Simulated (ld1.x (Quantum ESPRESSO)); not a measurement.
Building the TM potential for Fr (Z = 87) (LDA (PZ), scalar-relativistic).

Fr, norm-conserving Troullier–Martins (Kleinman–Bylander form), made with ld1.x (Quantum ESPRESSO) 7.5 (LDA (PZ), scalar-relativistic). Core [Rn], reference 6d0 7s1 7p0. Waves: 7s (bound): rc 3.20 bohr; 7p (bound, empty): rc 4.15 bohr; 6d (bound, empty): rc 4.20 bohr. Local part: all-electron potential smoothed inside 2.45 bohr (lloc = -1). Core correction: none.

All-electron outer shells of the reference configuration (LDA (PZ), scalar-relativistic, ld1.x):

```csv
shell,level (eV),outermost node (bohr),outermost maximum (bohr)
6s,-28.70,0.88,1.58
6p,-12.34,1.01,1.93
7s,-2.34,2.12,4.52
7p,-0.65,2.80,6.83
6d,-0.31,1.29,4.36
```

Results:

```
Cutoffs needed           : 6 Ry and 8 Ry (the cutoffs (Ry, on a coarse ladder) from which the occupation-weighted sum of valence levels, in a spherical-Bessel basis at the reference potential, stays within 10 and 1 mRy of its value at 400 Ry)
Ghost test               : ghost states, extra bound levels that the all-electron valence spectrum of the same l lacks: s at -33.0 eV, p at -11.3 eV; a true bound ghost makes a file unfit for plane-wave use (spherical-Bessel basis up to 400 Ry, 20 bohr box)
Largest excitation error : +105 meV (all-electron minus pseudo) for 6d0 7s0 7p1, out of 4 test configurations
```

Generation and tests took about 2.4 s on one core of a shared server CPU.
